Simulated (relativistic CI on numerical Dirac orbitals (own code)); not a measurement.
Calculated at this level of theory: Dirac-Coulomb-Breit CI, separate exchange-only KLI orbitals for each configuration, model QED (radiative potential, 1s self-energy scaled to tabulated hydrogen-like ionisation energies up to Z = 110 and extrapolated), unscaled Slater integrals (own radial code, finite nucleus).

Configuration list (outside the closed core 1s2): 2s²2p³, 2s2p⁴, 2p⁵, 2s²2p²3s, 2s²2p²3p, 2s²2p²3d, 2p⁴3s, 2s2p³3s, 2p⁴3p, 2p⁴3d, 2s²2p²4s, 2s2p³3p, 2s²2p²4p, 2s²2p3s², 2s²2p²4d, 2s²2p²4f, 2s2p³3d, 2s²2p3s3p, 2s²2p3s3d, 2s²2p²5s, 2s²2p3p², 2s²2p²5p, 2s²2p²5d, 2s²2p²5f, 2s²2p²5g, 2s²2p3p3d, 2s²2p3d², 2s2p²3s², 2s2p³4s, 2s2p³4p, 2s2p²3s3p, 2s2p³4d, 2s2p³4f, 2s2p²3s3d, 2s2p²3p², 2s2p²3p3d. Levels of other configurations are missing.

At this charge energies of transitions that change n are usually good to better than 1 %, and those within a shell (Δn = 0) to a few per cent.

Outline of the computed level scheme of Cn CVI. Lowest level of each configuration: 2s²2p³ ²P°3/2 at 0.0 eV; 2s2p⁴ ⁴P5/2 at 11771.4 eV; 2s²2p²3s ⁴P1/2 at 18980.1 eV; 2s²2p²3p ²P°1/2 at 19171.3 eV; 2s²2p²3d ²D3/2 at 22605.0 eV; 2p⁵ ²P°3/2 at 23893.9 eV; 2s²2p²4s ⁴P1/2 at 29040.9 eV; 2s²2p²4p ²P°1/2 at 29116.9 eV; 2s²2p²4d ²D3/2 at 30519.3 eV.

Some strong electric-dipole decays among the lowest 33 levels: 2s²2p²3d ²D5/2 → 2s²2p³ ²P°3/2 (8.3e+15 s⁻¹); 2s²2p²4d ²D5/2 → 2s²2p³ ²P°3/2 (2.6e+15 s⁻¹); 2s²2p²3s ⁴P1/2 → 2s²2p³ ²P°3/2 (2.2e+15 s⁻¹); 2s2p⁴ ²P3/2 → 2s²2p³ ²P°3/2 (1.9e+15 s⁻¹); 2p⁵ ²P°3/2 → 2s2p⁴ ²P3/2 (1.9e+15 s⁻¹); 2s²2p²3s ²P1/2 → 2s²2p³ ⁴S°3/2 (1.8e+15 s⁻¹); 2s2p⁴ ²P1/2 → 2s²2p³ ⁴S°3/2 (1.6e+15 s⁻¹); 2s²2p²3s ²D3/2 → 2s²2p³ ²D°5/2 (1.6e+15 s⁻¹).

LS names give the leading component of a level, which can be under half, so a name can repeat, a term be missing and a line seem to break the LS rules.

The calculation behind this took 3.6 s on one thread (processor not recorded).
